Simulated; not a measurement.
Coulomb parameter of the 4d shell of the molybdenum ion Mo+ in the model configuration [Kr] 4d3.5 5s1.5, as a second difference U = [E(n + 0.5) + E(n - 0.5) - 2 E(n)] / (0.5)^2 with all orbitals relaxed. "Bare": the charge of the atom changes with n. "Screened": the 5s shell takes up the change at fixed total charge, which measures U(4d,4d) + U(5s,5s) - 2 U(4d,5s). Calculated with a radial shooting solver on a logarithmic mesh with Libxc functionals: scalar-relativistic Kohn-Sham, r2SCAN, spin-unpolarised, spherical densities, finite nucleus; meta-GGA in the generalised Kohn-Sham scheme; Fermi nuclear charge, rms radius 4.4091 fm. Estimate both.

Answer. U(bare) = 10.383 eV, U(screened by 5s) = 1.163 eV, against the Slater integral F0(4d,4d) = 14.179 eV with frozen orbitals.

Timing: 5 timed runs behind this took 0.14 to 0.15 s of wall time each (median 0.14 s), on one thread (processor not recorded).
